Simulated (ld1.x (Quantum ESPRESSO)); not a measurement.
## Building the RRKJ potential for Ge (PBEsol, scalar-relativistic).

Input for ld1.x (Quantum ESPRESSO) 7.5:

```
&input
   title='Ge', zed=32., rel=1, dft='PBESOL', iswitch=3,
   config='[Ar] 3d10 4s2 4p2 4d-2',
   nld=3, rlderiv=1.70, eminld=-3.0, emaxld=5.0, deld=0.02
 /
 &inputp
   pseudotype=2, tm=.false., lloc=2,
   nlcc=.true., rcore=0.95,
   file_pseudopw='Ge.UPF', file_wfcaegen='ae.wfc', file_wfcncgen='nc.wfc', file_beta='beta', file_chi='chi'
 /
3
4S  1  0   2.00   0.00  1.20  1.20  0.0
4P  2  1   2.00   0.00  1.55  1.55  0.0
4D  3  2  -2.00   0.05  1.30  1.30  0.0
 &test
   configts(1)='4s2 4p2'
 /
```

Command:

```bash
ld1.x < Ge.in > Ge.out
```

The program printed (shortened: banner, matrices, multipoles, cross overlaps and the repeated all-electron block are left out):

```
[... start of the log left out ...]

     normalization and overlap integrals

     s(1S/1S) =  1.000000  <r> =   0.0470  <r2> =    0.0030  r(max) =   0.0309
     s(2S/2S) =  1.000000  <r> =   0.2102  <r2> =    0.0521  r(max) =   0.1754
     s(2P/2P) =  1.000000  <r> =   0.1838  <r2> =    0.0414  r(max) =   0.1418
     s(3S/3S) =  1.000000  <r> =   0.6247  <r2> =    0.4503  r(max) =   0.5402
     s(3P/3P) =  1.000000  <r> =   0.6474  <r2> =    0.4936  r(max) =   0.5402
     s(3D/3D) =  1.000000  <r> =   0.7368  <r2> =    0.6976  r(max) =   0.5012
     s(4S/4S) =  1.000000  <r> =   2.1153  <r2> =    5.1783  r(max) =   1.7494
     s(4P/4P) =  1.000000  <r> =   2.8834  <r2> =    9.9356  r(max) =   2.2184

     ------------------------ End of All-electron run ------------------------

     --------------------- Generating NC pseudopotential ---------------------

      Generating local pot.: lloc=2, matching radius rcloc =   1.3000

      Computing core charge for nlcc:

       r > 0.96 : true rho core
       r < 0.96 : rho core = a sin(br)/r    a=  20.39  b=   2.68

      Integrated core pseudo-charge :  10.83
     Message from routine compute phi:
     negative determinant

      ld=   1.480943 f2ae  2.195982 faenor  0.090522
           0        1208        1207   100.41023027141367

 %%%%%%%%%%%%%%%%%%%%%%%%%%%%%%%%%%%%%%%%%%%%%%%%%%%%%%%%%%%%%%%%%%%%%%%%%%%%%%
     Error in routine compute_chi (1):
     n is too large
 %%%%%%%%%%%%%%%%%%%%%%%%%%%%%%%%%%%%%%%%%%%%%%%%%%%%%%%%%%%%%%%%%%%%%%%%%%%%%%

     stopping ...
```

The run stopped because the Bessel-function wave could not be built (negative determinant in compute_phi), and the routine for χ then failed on it.

The run took about 0.17 s on one core of a shared server CPU.
